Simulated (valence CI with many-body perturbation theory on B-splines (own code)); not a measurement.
**Lr LXXXIII: what each term of the Hamiltonian does**

Calculated by valence CI with perturbative core correlation (CI+MBPT): three valence electrons over a frozen Dirac-Fock core [Ar], radial functions for each j: 9 s, 9 p, 10 d, 8 f, 5 g, 3 h, 1 i, with the one-electron correlation potential Σ1, the two-electron term Σ2, the three-electron term Σ3, Breit, model QED; selected CI, second order for the rest (own B-spline code, finite nucleus).

The last digits are not significant, and no measured levels were compared; by estimate large intervals hold to a few tenths of a per cent, small ones and those within an open d or f shell to about a per cent. The list stops below the first excitations out of the core. Only levels of the ground parity were solved; by the run's estimate the other parity begins above the list, which can be wrong where configurations are misplaced.

Each rung adds one term. CI alone is the Dirac-Coulomb CI over the frozen core; QED comes last and gives the full result, which names the levels. Energies are above (3d3/2^3) J=3/2 on the same rung, in cm⁻¹.

Levels are named by their leading jj configuration (3d3/2^4 stands for four electrons in 3d with j = 3/2), which in mixed levels can hold well under half, so a name can repeat and another be missing.

```csv
Level,CI alone,+ Σ1,+ Σ2,+ Σ3,+ Breit,Full
(3d3/2^2 3d5/2) J=5/2,2729540,2735760,2742220,2742280,2688110,2694480
(3d3/2^2 3d5/2) J=3/2,2796230,2802450,2806680,2807710,2761000,2767350
(3d3/2^2 3d5/2) J=9/2,2863610,2869850,2876280,2876190,2782970,2789340
(3d3/2^2 3d5/2) J=7/2,2873530,2879790,2884650,2884690,2804450,2810830
(3d3/2^2 3d5/2) J=1/2,2869070,2875310,2877570,2878930,2826150,2832510
```

(1) How does the ionisation energy move along the ladder, and which term matters most?

## Answers

(1) CI alone 11691, + Σ1 11694, + Σ2 11701, + Σ3 11701, + Breit 11684, + QED 11685 eV. The largest step is Breit, -17 eV. NIST lists 11680 ± 170 eV (theoretical).

Timing: the calculation behind this needed 32 s of wall time on one thread of Arm Neoverse V1. The host was shared with other jobs.
